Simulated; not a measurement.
Correlation energies from several functionals, in hartree. Species: Am [Rn] 5f7 7s2; Ba [Xe] 6s2; Tl48+ [Ar] 3d10 4s2 4p3; Re2+ [Xe] 4f14 5d5; Ge2+ [Ar] 3d10 4s2. Calculated with a radial shooting solver on a logarithmic mesh with Libxc functionals: non-relativistic Kohn-Sham, LDA (Slater exchange, Perdew-Wang correlation), spin-polarised, spherical densities, point nucleus. Every spin shell is full or empty, so the densities are truly spherical. Functionals are evaluated on that one density, not self-consistently.

| functional | Am | Ba | Tl48+ | Re2+ | Ge2+ |
|---|---|---|---|---|---|
| PW92 | -10.017 | -5.3565 | -4.1464 | -7.5881 | -2.7674 |
| VWN5 | -10.057 | -5.3789 | -4.1601 | -7.6203 | -2.7805 |
| PZ | -10.021 | -5.3575 | -4.1521 | -7.5875 | -2.7639 |
| Wigner | -5.0438 | -2.9701 | -1.7670 | -3.8551 | -1.6038 |
| PBE | -5.9711 | -3.0077 | -1.8874 | -4.4335 | -1.4549 |
| PBEsol | -6.6656 | -3.4023 | -2.1839 | -4.9685 | -1.6681 |
| LYP | -5.1587 | -2.8333 | -1.8592 | -3.9384 | -1.4787 |
| P86 | -6.7017 | -3.4216 | -2.4296 | -4.9778 | -1.6553 |
| AM05 | -9.4712 | -4.9952 | -3.8582 | -7.1465 | -2.5516 |
| OP (B88) | -5.0648 | -2.7463 | -1.8008 | -3.8548 | -1.4267 |
| TPSS | -5.9690 | -3.0102 | -1.8913 | -4.4283 | -1.4590 |
| revTPSS | -6.0174 | -3.0483 | -1.9043 | -4.4646 | -1.4812 |
| SCAN | -6.0435 | -3.0190 | -1.9240 | -4.4761 | -1.4713 |
| r2SCAN | -6.0554 | -3.0382 | -1.9340 | -4.4901 | -1.4816 |
| B95 | -7.4564 | -3.6878 | -2.7532 | -5.4946 | -1.7613 |

Cost: 5 timed runs behind this took 0.16 to 0.42 s of wall time each (median 0.33 s), on one thread (processor not recorded).
